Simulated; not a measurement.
Reactions of C2H9AlGe (`C[CH]([AlH2])[GeH3]`).

Gas-phase electronic energies from the program, PBE0-D4/def2-TZVP geometries. CCSD(T)/CBS is the MP2 limit (def2-TZVPP, def2-QZVPP) plus CCSD(T) − MP2 in def2-TZVPP, frozen cores. This one scheme is used for every species. Double bonds are as drawn, so ΔE can hold a change between cis and trans. DFT in def2-TZVPP. Elements past krypton have def2 core potentials. For Ge, I outer-core shells are correlated without core-valence functions, which leaves a few kJ/mol of doubt a bond. Scalar relativity is left out up to krypton. One conformer a species, not always the lowest.

| reaction | ωB97M-V (kJ/mol) | CCSD(T)/CBS(def2) (kJ/mol) |
| --- | --- | --- |
| `C[CH]([AlH2])[GeH3]` + `NB(O)Cl` → `NB(Cl)[O][GeH3]` + `C[CH2][AlH2]` | -24 | -19 |
| `C[CH]([AlH2])[GeH3]` + `C/C(F)=C\F` → `F/C=[C](\F)[AlH2]` + `C[CH](C)[GeH3]` | 4 | 2 |
| `C[CH]([AlH2])[GeH3]` + `[NH2][GeH]([OH])[F]` → `[CH3][Ge]([NH2])([OH])[F]` + `[AlH2][CH2][GeH3]` | -64 | -65 |
| `C[CH]([AlH2])[GeH3]` + `O[SiH3]` → `[AlH2][O][SiH3]` + `C[CH2][GeH3]` | -167 | -167 |
| `C[CH]([AlH2])[GeH3]` + `B[N]1[CH2][AlH]1` → `[AlH2][N]1[CH2][AlH]1` + `B[CH](C)[GeH3]` | 9 | 5 |
| `C[CH]([AlH2])[GeH3]` + `BN` → `B[NH][AlH2]` + `C[CH2][GeH3]` | -84 | -84 |
| `C[CH]([AlH2])[GeH3]` + HI → `[GeH3][I]` + `C[CH2][AlH2]` | -90 | -85 |
| `C[CH]([AlH2])[GeH3]` + `[SiH3][GeH2][SiH2][GeH2][SiH3]` → `[SiH3][GeH2][SiH2][GeH2][SiH2][GeH3]` + `C[CH2][AlH2]` | -32 | -29 |
| `C[CH]([AlH2])[GeH3]` + `C#N` → `C[CH]([GeH3])C#N` + `[AlH3]` | 1 | 5 |
| `C[CH]([AlH2])[GeH3]` + `C1N[SiH2]1` → `[AlH2][N]1C[SiH2]1` + `C[CH2][GeH3]` | -119 | -120 |

Largest T1 diagnostic: 0.014, for `C#N`.

Wall times of runs on species here (2 to 20 atoms): PBE0-D4/def2-TZVPP single point (27 runs), 0.3 to 10 s each on 2 to 6 threads, plus one NVIDIA H100 GPU for 2 of the runs; PBE0-D4/def2-TZVP vibrational analysis (21 runs), 3.6 s to 12 min each on 2 to 4 threads. They ran on various Arm Neoverse and Intel Xeon processors (where recorded). Some hosts and some GPUs were shared, so the times are rough. The program was a development build.
